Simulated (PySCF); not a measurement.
Electronic structure of Po⁺ (polonium, charge +1) at the UHF level

Configuration: [Xe] 4f14 5d10 6s2 6p3, high-spin 4S determinant. Computed with PySCF 2.14 in cc-pVTZ-PP with ECP60MDF (5s4p3d1f, 39 functions), with scalar relativity through the core potential.

| Item | Value |
| --- | --- |
| Total energy | -236.457496 hartree |
| One-electron energy | -404.9715 hartree |
| Hartree (Coulomb) energy | 185.5406 hartree |
| Exchange energy | -17.0265 hartree |
| ⟨S²⟩ | 3.7546 |
| ⟨L²⟩ | 0.000 |
| Sum of ⟨r⟩ | 31.20 bohr |
| Sum of ⟨r²⟩ | 56.33 bohr² |
| Time after the integrals | 0.14 s of wall time on 1 thread of Neoverse-V1 (shared host) |

| shell | electrons | mean orbital energy (hartree) | rms radius, mean of both spins (bohr) |
| --- | --- | --- | --- |
| 5s α | 1 | -7.56196 | 0.875 |
| 5s β | 1 | -7.54222 | 0.875 |
| 5p α | 3 | -4.99661 | 0.990 |
| 5p β | 3 | -4.98103 | 0.990 |
| 5d α | 5 | -1.88522 | 1.26 |
| 5d β | 5 | -1.86537 | 1.26 |
| 6s α | 1 | -1.20847 | 2.20 |
| 6s β | 1 | -0.97000 | 2.20 |
| 6p α | 3 | -0.65831 | 2.80 |

Energies and moments cover only the electrons outside the core potential. Spin-orbit coupling, which splits the p, d and f shells strongly at this Z, is absent. Spin-orbit coupling is strong in this species (close to jj coupling), so the high-spin LS determinant is a model state, not a physical level.
